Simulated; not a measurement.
All-electron calculation, non-relativistic Kohn-Sham, PBE, spin-polarised, spherical densities, point nucleus; open shells are filled with parallel spins first (spin-orbit coupling, left out, can overturn this in heavy ions). Program: a radial shooting solver on a logarithmic mesh with Libxc functionals. Response by self-consistent Sternheimer equations with the Hartree and adiabatic LDA kernel. For heavy and open-shell atoms this level of theory can miss by tens of per cent. Estimate the static dipole polarisabilities of I+ ([Kr] 4d10 5s2 5p4) and As2+ ([Ar] 3d10 4s2 4p1) and the C6 coefficients of the three pairs.

Answer. alpha = 21.02 and 10.39 bohr^3; C6 = 183.0 (I+-I+), 91.65 (I+-As2+), 45.93 (As2+-As2+) hartree bohr^6.

Of two timed runs behind this, the shorter took 0.77 s of wall time and the longer 1.3 s, on one thread (processor not recorded).
